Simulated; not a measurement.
Nudged elastic band run: BrFH3NSi

The input (input.yaml):

```yaml
crystal:
  periodic: [false, false, false]
  atoms:
    - { symbol: "N", position_ang: [-0.268246, 1.078964, -0.0087] }
    - { symbol: Si, position_ang: [0.32666, -0.521789, 0.139173] }
    - { symbol: F, position_ang: [0.228902, -0.990549, 1.699383] }
    - { symbol: Br, position_ang: [-0.852937, -2.067018, -0.981029] }
    - { symbol: H, position_ang: [-1.254406, 1.296576, 0.152695] }
    - { symbol: H, position_ang: [0.137713, 1.689303, -0.721325] }
    - { symbol: H, position_ang: [1.743515, -0.553487, -0.325796] }
magnetization:
  spin_polarized: true
basis:
  gaussian: { orbitals: def2-SVP }
hamiltonian:
  xc: pbe
  dispersion: d4
neb:
  order_check: false
  images: 5
  f_tol: 0.03
  max_iterations: 60
  final_atoms:
    - { symbol: "N", position_ang: [0.27421634, 0.74853867, -0.17083788] }
    - { symbol: Si, position_ang: [0.61320577, -1.32505642, 0.07652675] }
    - { symbol: F, position_ang: [0.10071643, -1.1322821, 1.65754126] }
    - { symbol: Br, position_ang: [-1.47046247, -1.65583487, -0.99381653] }
    - { symbol: H, position_ang: [-0.61750546, 0.94876758, 0.31025465] }
    - { symbol: H, position_ang: [0.15402276, 0.99956999, -1.16310045] }
    - { symbol: H, position_ang: [1.00700763, 1.34829715, 0.23783319] }
  initial_path:
    images:
      - { positions_ang: [[-0.268246, 1.078964, -0.0087], [0.32666, -0.521789, 0.139173], [0.228902, -0.990549, 1.699383], [-0.852937, -2.067018, -0.981029], [-1.254406, 1.296576, 0.152695], [0.137713, 1.689303, -0.721325], [1.743515, -0.553487, -0.325796]] }
      - { positions_ang: [[-0.13605608, 1.01839759, -0.02526315], [0.35056048, -0.58259005, 0.14337043], [0.1868257, -0.99710804, 1.69361512], [-0.89504057, -1.96922073, -1.02240135], [-1.10070061, 1.2450578, 0.22862534], [0.06568249, 1.50059098, -0.83438008], [1.58992959, -0.28312755, -0.22916531]] }
      - { positions_ang: [[-0.00386616, 0.95783117, -0.04182631], [0.37446096, -0.6433911, 0.14756786], [0.1447494, -1.00366708, 1.68784724], [-0.93714415, -1.87142346, -1.0637737], [-0.94699523, 1.19353961, 0.30455568], [-0.00634801, 1.31187895, -0.94743515], [1.43634418, -0.0127681, -0.13253463]] }
      - { positions_ang: [[0.12832377, 0.89726476, -0.05838946], [0.39836144, -0.70419215, 0.1517653], [0.1026731, -1.01022611, 1.68207936], [-0.97924772, -1.77362619, -1.10514606], [-0.79328984, 1.14202141, 0.38048603], [-0.07837852, 1.12316693, -1.06049023], [1.28275877, 0.25759136, -0.03590394]] }
      - { positions_ang: [[0.17695463, 0.8476894, -0.09587227], [0.46997622, -0.91114691, 0.12668578], [0.10202087, -1.05091144, 1.6739], [-1.14298597, -1.73436242, -1.06803621], [-0.73469505, 1.07760347, 0.35707557], [-0.00091142, 1.08196795, -1.09469364], [1.19084172, 0.62115995, 0.05534177]] }
      - { positions_ang: [[0.22558548, 0.79811404, -0.13335507], [0.54159099, -1.11810166, 0.10160627], [0.10136865, -1.09159677, 1.66572063], [-1.30672422, -1.69509864, -1.03092637], [-0.67610025, 1.01318552, 0.33366511], [0.07655567, 1.04076897, -1.12889705], [1.09892468, 0.98472855, 0.14658748]] }
      - { positions_ang: [[0.27421634, 0.74853867, -0.17083788], [0.61320577, -1.32505642, 0.07652675], [0.10071643, -1.1322821, 1.65754126], [-1.47046247, -1.65583487, -0.99381653], [-0.61750546, 0.94876758, 0.31025465], [0.15402276, 0.99956999, -1.16310045], [1.00700763, 1.34829715, 0.23783319]] }
```

Launched with:

```bash
$ dft run input.yaml --threads 2 --pin off --max-ram 3072MiB --backend cpu --events-out ev --progress --plain --runs-dir out
```

Output, in part (warnings, iteration lines, the closing report on the highest movable image, with atoms numbered from 0):

```
NEB end point (image 0): max|allowed force component| = 1.404e-2 eV/Å (the criterion of neb.relax_end_points is 1.000e-2)
NEB end point (image 6): max|allowed force component| = 4.138e-3 eV/Å (the criterion of neb.relax_end_points is 1.000e-2)
NEB iter   1: max|band force component| = 6.915e0 eV/Å  barrier→ = 4.3439 eV  barrier← = 3.5024 eV  Δτ_max = 0.1895 Å  (204 SCF iters)
NEB iter   2: max|band force component| = 3.665e0 eV/Å  barrier→ = 3.0891 eV  barrier← = 2.2476 eV  Δτ_max = 0.1990 Å  (164 SCF iters)
NEB iter   3: max|band force component| = 1.217e0 eV/Å  barrier→ = 2.5699 eV  barrier← = 1.7285 eV  Δτ_max = 0.1731 Å  (165 SCF iters)
NEB iter   4: max|band force component| = 1.002e0 eV/Å  barrier→ = 2.5388 eV  barrier← = 1.6973 eV  Δτ_max = 0.0598 Å  (157 SCF iters)
NEB iter   5: max|band force component| = 8.448e-1 eV/Å  barrier→ = 2.5478 eV  barrier← = 1.7063 eV  Δτ_max = 0.0676 Å  (151 SCF iters)
NEB iter   6: max|band force component| = 6.859e-1 eV/Å  barrier→ = 2.5748 eV  barrier← = 1.7333 eV  CI = image 3  Δτ_max = 0.0824 Å  (150 SCF iters)
NEB iter   7: max|band force component| = 3.386e-1 eV/Å  barrier→ = 2.6151 eV  barrier← = 1.7736 eV  CI = image 3  Δτ_max = 0.0398 Å  (152 SCF iters)
NEB iter   8: max|band force component| = 1.496e-1 eV/Å  barrier→ = 2.6118 eV  barrier← = 1.7703 eV  CI = image 3  Δτ_max = 0.0247 Å  (154 SCF iters)
NEB iter   9: max|band force component| = 1.192e-1 eV/Å  barrier→ = 2.6103 eV  barrier← = 1.7688 eV  CI = image 3  Δτ_max = 0.0159 Å  (157 SCF iters)
NEB iter  10: max|band force component| = 7.562e-2 eV/Å  barrier→ = 2.6100 eV  barrier← = 1.7685 eV  CI = image 3  Δτ_max = 0.0121 Å  (160 SCF iters)
NEB iter  11: max|band force component| = 3.849e-2 eV/Å  barrier→ = 2.6099 eV  barrier← = 1.7684 eV  CI = image 3  Δτ_max = 0.0069 Å  (154 SCF iters)
NEB iter  12: max|band force component| = 1.945e-2 eV/Å  barrier→ = 2.6098 eV  barrier← = 1.7683 eV  CI = image 3  Δτ_max = 0.0000 Å  (292 SCF iters)
Total energy: -82147.59003889 eV, -3018.8682522929 hartree
Atom 0 at    -0.012593     0.905301    -0.125764 Å, force    -0.002589    -0.002084    -0.004838 eV/Å
Atom 1 at     0.440048    -0.910076     0.134037 Å, force     0.002276     0.012904     0.015946 eV/Å
Atom 2 at    -0.108951    -1.071495     1.681796 Å, force    -0.002216    -0.001298    -0.008423 eV/Å
Atom 3 at    -0.941027    -2.162347    -1.178541 Å, force    -0.003919    -0.002160    -0.003636 eV/Å
Atom 4 at    -0.491016     1.486743     0.582398 Å, force     0.004207    -0.005198     0.005693 eV/Å
Atom 5 at    -0.184091     1.252754    -1.079797 Å, force    -0.000086    -0.003949    -0.001132 eV/Å
Atom 6 at     1.358832     0.431121    -0.059728 Å, force     0.002327     0.001785    -0.003608 eV/Å
Dipole moment:     0.014061     0.723043    -0.139213 e Å
```

The forces met the threshold. Neighbouring images differ by up to 1.7 eV, so the band resolves the path poorly. A vibrational analysis at the climbing image gives one clearly imaginary mode, 1336i cm⁻¹: a first-order saddle point. The orbitals stay closed-shell, which can raise the energy where a bond breaks towards radicals; this wasn't checked here.

Final band (atoms are numbered from 1 in the order of the input):

```json
{"image": "0", "path coordinate (Å)": "0.00", "energy (kJ/mol)": "0.0", "Si2–H7 (Å)": "1.49", "N1–H7 (Å)": "2.61"}
{"image": "1", "path coordinate (Å)": "0.74", "energy (kJ/mol)": "3.5", "Si2–H7 (Å)": "1.49", "N1–H7 (Å)": "2.62"}
{"image": "2", "path coordinate (Å)": "1.49", "energy (kJ/mol)": "85.8", "Si2–H7 (Å)": "1.49", "N1–H7 (Å)": "2.17"}
{"image": "3", "path coordinate (Å)": "2.23", "energy (kJ/mol)": "251.8", "Si2–H7 (Å)": "1.64", "N1–H7 (Å)": "1.45"}
{"image": "4", "path coordinate (Å)": "2.94", "energy (kJ/mol)": "111.7", "Si2–H7 (Å)": "2.26", "N1–H7 (Å)": "1.04"}
{"image": "5", "path coordinate (Å)": "3.65", "energy (kJ/mol)": "81.9", "Si2–H7 (Å)": "2.72", "N1–H7 (Å)": "1.03"}
{"image": "6", "path coordinate (Å)": "4.36", "energy (kJ/mol)": "81.2", "Si2–H7 (Å)": "2.71", "N1–H7 (Å)": "1.03"}
```

The run took 93 s on 2 threads of Intel(R) Xeon(R) Platinum 8488C (Sapphire Rapids), with other jobs on the host, peak memory 0.18 GiB.
